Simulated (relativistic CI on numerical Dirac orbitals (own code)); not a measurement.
Radial Dirac CI calculation of Tc XLII.

Command:

```sh
python run_levels.py task.json out
```

Input:

```
atom Tc  Z=43  charge=41  electrons=2
nucleus A=97  rms_radius_fm=4.4112
hamiltonian dirac-coulomb  breit=on  qed=on  c_scale=1
orbitals kli  potential=per-configuration
slater_scale 1
correlation none
mixing on
grid step=0.0125 r_max=3
scf mixing=0.4 start=thomas-fermi max_iterations=150 tolerance=1e-06 node_fill=0
configurations
  1s2
  1s 2s
  1s 2p
end
```

Output:

```
SCF 1: 1s2
 iter      energy (Ha)   residual   last orbital (Ha)
    1     -1868.567156   5.17e-01   -904.60944
    2     -1868.878306   3.10e-01   -911.06899
    3     -1869.051828   2.39e-03   -920.75304
    4     -1869.051830   1.47e-04   -920.69383
    5     -1869.051830   7.13e-07   -920.69021
SCF 2: 1s 2s
 iter      energy (Ha)   residual   last orbital (Ha)
    1     -1177.663750   8.13e-01   -227.42891
    2     -1177.972522   4.89e-01   -228.35890
    3     -1178.163141   3.97e-03   -229.73964
    4     -1178.163114   1.04e-04   -229.74351
    5     -1178.163115   5.71e-07   -229.74370
SCF 3: 1s 2p
 iter      energy (Ha)   residual   last orbital (Ha)
    1     -1172.243791   8.30e-01   -221.81005
    2     -1172.553086   4.99e-01   -222.07127
    3     -1172.732170   3.28e-03   -222.45362
    4     -1172.732230   1.03e-04   -222.43619
    5     -1172.732233   3.34e-06   -222.43561
    6     -1172.732233   3.69e-09   -222.43558
orbital energies (Ha): 1s -920.6902
configuration averages (Ha): Dirac-Coulomb, Breit, QED
  1s2                          -1869.051830    1.067040    1.498666
  1s 2s                        -1178.163115    0.052622    0.871375
  1s 2p                        -1172.732233    0.067718    0.768072
levels: no., configuration, term, J, E (cm-1), weight
   1 1s2                    1S   0                0.0  1.00
   2 1s 2s                  3S   1        151149082.2  1.00
   3 1s 2p                  3P*  0        151612446.8  1.00
   4 1s 2p                  3P*  1        151621416.9  0.75
   5 1s 2s                  1S   0        151639416.9  1.00
   6 1s 2p                  3P*  2        152771615.7  1.00
   7 1s 2p                  1P*  1        152998473.2  0.75
lowest total energy -1866.487180 Ha
end: converged
```

Against the reference input this run has: SCF tolerance 1e-06, node fill of the KLI weights 0, start potential thomas-fermi. The reference run ends at -1866.487180 Ha with Breit and QED terms.

Run time about 0.041 s of CPU on one thread of Neoverse-V1 (shared host).
